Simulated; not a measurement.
The gradient vanishes at this geometry of Na(OH) (point group Cs).

```xyz
3

Na    -1.3255    -0.7426    -1.0254
O      0.6190    -0.1135     0.4618
H      0.7065     0.8560     0.5637
```
Charge 0, spin multiplicity 3.

**Question.** Is this stationary point a minimum or a saddle point for PBE0/def2-TZVP, unrestricted as run? Give the evidence from the Hessian.

**Answer.** Minimum. Modes (cm⁻¹): 148, 253, 3644. At this level the state lies 283.3 kJ/mol above the end found at multiplicity 1. At this point <S²> = 2.00.
